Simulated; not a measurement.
Reaction (ligand exchange at the Se–Ge bond): `[SiH3][Se][GeH3]` + `C[SeH]` → `C[Se][Se][SiH3]` + GeH₄

Isolated molecules relaxed with PBE0-D4/def2-TZVP; ΔE leaves out vibrations. CBS: MP2 limit from def2 TZ/QZ plus the TZ coupled-cluster correction, frozen cores. Functionals use def2-TZVPP. B3LYP here is the variant with VWN-RPA as its local correlation; programs differ in this. For Ge, Se outer-core shells are correlated without core-valence functions, which leaves a few kJ/mol of doubt a bond. Scalar relativity is left out up to krypton. One conformer a species, not always the lowest.

`[SiH3][Se][GeH3]`:

Cartesian coordinates in Å:
```
Si 1.690 -0.200 0.043
Se 0.256 1.508 0.485
Ge -1.690 0.276 -0.019
H 1.422 -1.361 0.930
H 3.056 0.322 0.290
H 1.566 -0.645 -1.369
H -1.785 -0.946 0.907
H -2.866 1.230 0.218
H -1.649 -0.184 -1.484
```

`C[SeH]`:

Cartesian coordinates in Å:
```
C 0.271 0.322 -0.348
Se -0.920 -0.057 1.147
H 1.269 -0.061 -0.148
H 0.312 1.407 -0.431
H -0.128 -0.095 -1.270
H -0.804 -1.517 1.049
```

`C[Se][Se][SiH3]`:

```xyz
10

C    -0.188   -0.543   -1.948
Se   -0.334    1.248   -1.201
Se   -1.540    0.753    0.737
Si    0.335    0.350    1.971
H     0.352   -1.191   -1.261
H    -1.178   -0.940   -2.160
H     0.377   -0.437   -2.876
H    -0.115   -0.089    3.319
H     1.133   -0.729    1.336
H     1.157    1.579    2.083
```

GeH₄:

```xyz
5

Ge    0.000    0.000    0.000
H     0.653   -0.274   -1.361
H     0.904   -0.535    1.118
H    -1.362   -0.702    0.064
H    -0.195    1.511    0.179
```

Q: Is it downhill or uphill in electronic energy at CCSD(T)/CBS, and by how much? (Best estimate.)

A: the program gave: Uphill: ΔE = +42.7 kJ/mol.

Q: What do these levels give: LDA (SPW92), revPBE-D4, r2SCAN0-D4, BLYP, B3LYP, MP2/def2-SVP? (Estimate.)

A: the program gave: LDA (SPW92) 34.6, revPBE-D4 31.2, r2SCAN0-D4 44.7, BLYP 34.8, B3LYP 40.0, MP2/def2-SVP 49.4 kJ/mol.

Largest T1 diagnostic among the species: 0.012.

Leaving LDA and LC-ωPBE aside and taking each functional with its dispersion term where it has one, the values, not all of them listed here, spread over 18.6 kJ/mol, from BLYP-D4 to PBE-QIDH. In def2-TZVPP, CCSD(T) changes the Hartree–Fock value by −8.4 kJ/mol (the triples alone add −2.8 kJ/mol) and MP2 changes it by −7.8 kJ/mol. From PBE to PBE0 (25 % exact exchange), in def2-TZVPP and without D4, ΔE moves by +6.8 kJ/mol.

Wall times of runs on species here (5 to 10 atoms): revPBE-D4/def2-TZVPP single point (4 runs), 0.65 to 2.3 s each; PBE-D4/def2-TZVPP single point (4 runs), 0.8 to 2.8 s each; CCSD(T)/def2-SVP single point (4 runs), 0.55 to 12 s each; r2SCAN0-D4/def2-TZVPP single point (4 runs), 1.4 to 6.5 s each; PBE0-D4/def2-TZVP relaxation (4 runs), 2.5 to 38 s each; PBE0-D4/def2-TZVP vibrational analysis (4 runs), 17 s to 3 min each. They ran on 2 to 4 threads of Intel Xeon Platinum 8581C (where recorded). Some hosts were shared, and the program was a development build.
